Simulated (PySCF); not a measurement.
C₃H₅GeNO, SMILES C=[CH][Ge@@H]1[N]=C[O]1.

Geometry optimised at PBE0-D3(BJ)/def2-SVP. The structure was generated by enumeration; whether it is a known compound was not checked. Other conformers were not sampled.

All values below come from ωB97X/def2-TZVP (PySCF).

| Quantity | Result |
|---|---|
| total energy | -2324.34061 hartree |
| highest occupied level | -9.81 eV |
| lowest empty level | 0.78 eV |
| orbital gap | 10.58 eV |
| dipole moment | 2.72 D |
| quadrupole, principal values (traceless, Buckingham form, about the centre of nuclear charge) | -11.61, 4.22, 7.39 D·Å |
| mean static polarisability | 67.7 bohr³ (10.03 Å³) |
| polarisability, principal values | 51.9, 72.3, 78.8 bohr³ |
